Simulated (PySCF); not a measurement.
# Dipole moment and polarisability of `C=C=C=Cn1cccc1`

C8H7N.
Geometry (PBE0-D3(BJ)/def2-SVP, Å), atoms numbered from 1 in this order:
```xyz
16
C8H7N angstrom
C      3.8336    0.4398    0.9413
C      2.6396   -0.0671    0.6946
C      1.4918   -0.5565    0.4583
C      0.3005   -1.0896    0.2198
N     -0.7968   -0.4081   -0.2865
C     -2.0290   -0.9857   -0.5220
C     -2.8667   -0.0194   -1.0153
C     -2.1173    1.1951   -1.0843
C     -0.8511    0.9248   -0.6306
H      4.6385   -0.1831    1.3431
H      4.0505    1.4952    0.7506
H      0.1105   -2.1490    0.4204
H     -2.1926   -2.0405   -0.3126
H     -3.9075   -0.1621   -1.2987
H     -2.4745    2.1628   -1.4312
H      0.0264    1.5563   -0.5169
```

Level: B3LYP/def2-SVPD (PySCF), static field, nuclei fixed, core orbitals frozen in the response. The polarisability tensor in these axes (au):

```
x   209.16  16.43  42.19
y    16.43  94.70  -3.51
z    42.19  -3.51  73.52
```

Task: What are the eigenvalues, a third of the trace, and Δα (Δα² = ½Σ(αi − αj)² over the three pairs)?

Result: Principal values 59.63, 94.82 and 222.93 au; mean 125.79 au = 18.64 Å³ = 20.74 × 10⁻⁴⁰ C²·m²/J; Δα = 148.86 au (118 % of the mean).

Task: What is the dipole moment, and where does it point?

Result: (0.16, -0.51, 0.17) D, 0.56 D in size, pointing from the negative to the positive side. Measured along this direction, the outermost atoms are H15 at the negative end and H12 at the positive end.

Task: Find the Langevin capture rate constant for H3+ (3.023 u) meeting this molecule (117.058 u), k = 2.342 × 10⁻⁹ cm³/s × √(α in Å³ / reduced mass in u).

Result: The reduced mass is 2.95 u, so k = 5.89 × 10⁻⁹ cm³/s. The formula leaves out the permanent dipole, which adds to the capture rate.

Task: What depolarisation ratio follows for Rayleigh scattering of linearly polarised light, taking the static tensor?

Result: ρ = 3Δα²/(45ᾱ² + 4Δα²) = 66477.9/(712089 + 88637.2) = 0.083.

Task: In TDDFT the mean static polarisability is Σ f/ω² over all singlet excitations (ω in hartree). How much of it do the 6 lowest give? Their energies (eV) and oscillator strengths: 3.74, 0.0033; 4.22, 0.7102; 4.36, 0.0001; 4.73, 0.0002; 5.40, 0.0003; 5.69, 0.0255.

Result: They add up to 30.29 au, 24.1 % of the 125.79 au; the largest single term is 29.52 au, from the state at 4.22 eV. Terms in order: 0.17, 29.52, 0.00, 0.01, 0.01, 0.58 au. Higher excitations give the rest. The strengths listed sum to 0.740.

Task: What are the principal values of the traceless quadrupole moment, Θ = ½Σq(3rr − r²1), about the centre of nuclear charge?

Result: -10.04, 1.72, 8.33 D·Å. The values depend on the origin, since the dipole doesn't vanish. The electronic extent ⟨r²⟩ about the same centre is 1541 bohr², a root-mean-square distance of 2.64 Å for the 62 electrons.

Task: How large is μ²/3kT at 250 K beside α?

Result: In Gaussian units μ²/3kT = 3.03 Å³ against 18.64 Å³, a ratio of 0.16; the Debye molar polarisation (4π/3)N_A(α + μ²/3kT) is 54.7 cm³/mol, leaving out the vibrational part.

Isolated species at its PBE0-D3(BJ)/def2-SVP geometry (one conformer only).

Run time: the TDDFT B3LYP/def2-SVPD run behind this (16 atoms in its input) took 68 s (wall time) on one thread (processor not recorded).
